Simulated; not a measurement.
Results of a calculation; reference values are marked as such.
Species: U. Configuration: [Rn] 5f3 6d1 7s2.

Level of theory: scalar-relativistic Kohn-Sham, XLYP, spin-polarised, spherical densities, finite nucleus; open shells are filled with parallel spins first (spin-orbit coupling, left out, can overturn this in heavy ions); Fermi nuclear charge, rms radius 5.8571 fm (a radial shooting solver on a logarithmic mesh with Libxc functionals).

Energy parts (eV):
| part | energy |
|---|---|
| total | -760940.09 |
| kinetic | 893662.76 |
| electron-nucleus | -1924995.83 |
| Hartree | 283297.18 |
| exchange-correlation | -12904.21 |

Orbitals (lengths in bohr, moments of r in powers of bohr; <r^-3> diverges for s and p1/2; r(max) is where P^2 peaks):
orbital	occ.	eigenvalue (eV)	r(max)	<r^-3>	<1/r>
1s up	1	-115935.4	0.008131	-	122.6
1s down	1	-115935.4	0.008131	-	122.6
2s up	1	-21679.94	0.04832	-	28.90
2s down	1	-21679.92	0.04832	-	28.90
2p up	3	-18025.99	0.04127	47510	24.15
2p down	3	-18025.98	0.04127	47510	24.15
3s up	1	-5473.878	0.1367	-	10.66
3s down	1	-5473.622	0.1367	-	10.66
3p up	3	-4458.880	0.1395	11520	9.320
3p down	3	-4458.613	0.1395	11520	9.320
3d up	5	-3574.670	0.1140	1281	8.648
3d down	5	-3574.459	0.1140	1281	8.648
4s up	1	-1394.302	0.3045	-	4.650
4s down	1	-1394.123	0.3045	-	4.649
4p up	3	-1062.517	0.3253	3028	4.093
4p down	3	-1062.368	0.3254	3027	4.092
4d up	5	-727.5048	0.3285	306.7	3.697
4d down	5	-727.3415	0.3285	306.7	3.697
4f up	7	-372.4258	0.2854	68.45	3.353
4f down	7	-372.1703	0.2855	68.45	3.353
5s up	1	-309.7706	0.6334	-	2.094
5s down	1	-308.8826	0.6329	-	2.098
5p up	3	-207.3101	0.7039	713.7	1.806
5p down	3	-206.1294	0.7031	717.3	1.810
5d up	5	-99.2131	0.7971	58.65	1.496
5d down	5	-97.7173	0.7956	59.08	1.500
5f up	3	-3.7174	1.063	5.422	0.9110
5f down	0	-2.0926	1.062	5.304	0.8970
6s up	1	-48.2056	1.348	-	0.8960
6s down	1	-46.4846	1.349	-	0.8932
6p up	3	-23.5777	1.611	115.1	0.7114
6p down	3	-22.1008	1.616	112.6	0.7053
6d up	1	-2.4642	2.397	3.761	0.4045
6d down	0	-1.7166	2.479	3.167	0.3769
7s up	1	-4.2726	3.431	-	0.3118
7s down	1	-3.8062	3.522	-	0.3000

The highest occupied level is 6d up at -2.464 eV. The density falls to 0.001 e/bohr^3 at r = 5.36 bohr. Spin moment in Bohr magnetons: 4. Summed over all electrons, <r^2> = 105.1 bohr^2, which gives a Langevin (diamagnetic) susceptibility term of -83.3 x 10^-6 cm^3/mol. For comparison, the ionisation energy in NIST's Atomic Spectra Database is 6.194 eV (measured). In exact Kohn-Sham theory the highest level is minus the ionisation energy, but local and semilocal functionals leave it too shallow, through self-interaction and a potential that decays too fast; potentials with the right tail come closer. The electron density at the nucleus is 6.771e+06 e/bohr^3 (large components only).

Time and hardware: the run behind this took 0.48 s of wall time on one thread (processor not recorded).
